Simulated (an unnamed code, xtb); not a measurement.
Isomers of C5H10Si in order of energy

5 gas-phase structures of C5H10Si, from a drawn sample of its isomers (lower ones may exist). Each was relaxed with GFN2-xTB; where two conformers were screened, the lower at r2SCAN-D4/def2-SVP is listed:

A. `C#CCCC[SiH3]`, a singlet
B. `C#CC[C@@H](C)[SiH3]`, a singlet
C. `C#C[C@@H](C)C[SiH3]`, a singlet
D. `C#CC(C)(C)[SiH3]`, a singlet
E. `C#C[C@@H]([SiH3])CC`, a singlet

Which do you expect lowest at r2SCAN-D4/def2-SVP, and how would the others follow?

Calculated order at r2SCAN-D4/def2-SVP: E (0.0), D (2.0), A (2.8), C (3.8), B (8.6) kJ/mol. Less than 1 kcal/mol parts E and D; D and A; A and C, so the order within those pairs means little.

Energies above the lowest of each column, in kJ/mol; the last columns are at PBE0-D3(BJ)/def2-SVP geometries:

| structure | GFN2-xTB | HF/STO-3G | r2SCAN-D4/def2-SVP | PBE0-D3(BJ)/def2-SVP | CCSD(T)/def2-SVP + ΔMP2/def2-TZVPP |
| --- | --- | --- | --- | --- | --- |
| E | 1.8 | 0.0 | 0.0 | 0.0 | 1.3 |
| D | 0.0 | 8.1 | 2.0 | 2.8 | 0.0 |
| A | 7.0 | 1.4 | 2.8 | 2.5 | 4.8 |
| C | 3.3 | 3.6 | 3.8 | 3.7 | 2.2 |
| B | 7.0 | 9.9 | 8.6 | 7.7 | 9.3 |

CCSD(T)/def2-SVP + ΔMP2/def2-TZVPP has C and D and E within 1 kcal/mol of each other at the bottom, and every level picks one of them. CCSD(T)/def2-SVP + ΔMP2/def2-TZVPP orders those it was run on as D (0.0), E (1.3), C (2.2), A (4.8), B (9.3) kJ/mol. Less than 1 kcal/mol parts D and E; E and C; C and A, so the order within those pairs means little. Flexible structures stand in one conformer each, not always the lowest. ΔMP2 is the change of the MP2 energy from the smaller to the larger basis.

Over these structures GFN2-xTB departs from r2SCAN-D4/def2-SVP by 2.1 kJ/mol on average once a common shift is removed. The r2SCAN-D4/def2-SVP energy: about 3 s on a shared host (unnamed code).

Hardware for the timed runs behind this: 2 threads of Intel Xeon Platinum 8259CL (Skylake/Cascade Lake). The machines were shared with other jobs. The unnamed code was a development build.
